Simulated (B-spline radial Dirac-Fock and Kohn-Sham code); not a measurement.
## Db³⁺: photoemission with 452 eV photons

System: the Db³⁺ ion, [Rn] 5f14 6d2 (predicted ground configuration).

The computed values come from an atomic code on a B-spline grid: Dirac-Hartree-Slater photoionisation with all multipoles and Dirac-Fock thresholds. The asymmetry parameter β is from the dipole term alone. Kinetic energies are from the vacuum level. Open shells are spread statistically over j, without multiplet splitting.

The last column is dσ/dΩ = σ/(4π) · [1 + β P₂(cos θ)] at θ = 90° from the polarisation vector of linearly polarised light.

```
subshell  electrons  binding (eV)  kinetic (eV)  σ (kb)      β  dσ/dΩ (kb/sr)
   5p3/2          4         379.9         72.13     197  -0.73           21.4
   5d3/2          4         239.5         212.5    88.9  -0.86           10.1
   5d5/2          6         219.8         232.2     167  -0.64           17.5
   5f5/2          6         58.69         393.3     202  -0.13           17.1
   5f7/2          8         55.45         396.6     287  -0.01           22.9
      6s          2         122.1         329.9    15.5   0.07           1.19
   6p1/2          2         89.41         362.6    13.8   0.26          0.952
   6p3/2          4         65.17         386.8    39.3   0.02           3.10
   6d3/2        0.8         32.18         419.8    2.41  -0.64          0.253
   6d5/2        1.2         30.98         421.0    4.26   0.00          0.338
```

Branching ratios of the spin-orbit partners (statistical value in brackets): 5d 1.88 (1.50), 5f 1.42 (1.33), 6p 2.86 (2.00), 6d 1.76 (1.50).

Run: 13 s of CPU time on 1 thread of Neoverse-N1 (shared host), peak memory 0.49 GiB.
